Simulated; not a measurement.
Consider the redistribution: `[F][AlH][CH2][SiH3]` + `F[SiH2]C(F)[SiH3]` → `[F][AlH][CH](F)[SiH3]` + `F[SiH2]C[SiH3]`.

Program: an electronic-structure code. Geometries: PBE0-D4/def2-TZVP. ΔE: electronic, gas phase. CBS: MP2 limit from def2 TZ/QZ plus the TZ coupled-cluster correction, frozen cores. Functionals use def2-TZVPP. B3LYP here is the variant with VWN-RPA as its local correlation; programs differ in this. Each species was taken in one conformer, which may not be the lowest.

```csv
level,ΔE (kcal/mol),difference from CCSD(T)/CBS
PBE-D4,0.2,-0.4
r2SCAN-D4,0.5,-0.1
B3LYP-D4,0.3,-0.3
ωB97X-V,0.5,-0.1
ωB97M-V,0.4,-0.2
B2PLYP,0.5,-0.1
r2SCAN,0.5,-0.1
PBE0,0.4,-0.2
B3LYP,0.4,-0.2
HF/def2-TZVPP,0.7,0.1
SCS-MP2/def2-TZVPP,0.7,0.1
CCSD(T)/def2-TZVPP,0.7,0.1
HF/def2-QZVPP,0.7,0.1
SCS-MP2/def2-QZVPP,0.7,0.1
HF/CBS(def2),0.7,0.1
MP2/CBS(def2),0.6,0.0
CCSD(T)/CBS,0.6,0
```

Largest T1 diagnostic among the species: 0.013.

CCSD(T)/CBS has its own doubt, a few kJ/mol and more with outer-core shells, so smaller differences from it don't rank the levels.

Wall times of runs on species here (10 to 11 atoms): PBE-D4/def2-TZVPP single point (4 runs), 2 to 3.6 s each on 2 to 4 threads; PBE0-D4/def2-TZVP vibrational analysis, 2.7 min on 2 threads. They ran on Arm Neoverse V1 or Arm Neoverse V2. The hosts were shared, and the program was a development build.
